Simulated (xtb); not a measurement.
CrF$_{2}$O$_{2}$, singlet, geometry from GFN2-xTB (such geometries of metal compounds can be far from the true shape).

The xtb input:
```
$ xtb mol.xyz --gfn 1 --json

# file mol.xyz
5

Cr     0.05209847    -0.00918190     0.01711959
O      1.23511899    -0.33445517    -0.92728600
O      0.50205912     0.02829272     1.49812372
F     -0.56708148     1.48699299    -0.39379254
F     -1.11600608    -1.19036352    -0.15927100
```

**Question.** What are the computed Mulliken charges in atom order (GFN1-xTB run with xtb)?

**Answer.** Cr1 0.89, O2 -0.29, O3 -0.29, F4 -0.16, F5 -0.16

**Question.** Estimate the total energy that GFN1-xTB returns for this input.

**Answer.** -21.4672 Eh

**Question.** Estimate the HOMO-LUMO gap that GFN1-xTB returns for this input.

**Answer.** 2.94 eV

**Question.** Give the dipole moment at the level GFN1-xTB.

**Answer.** 2.70 D
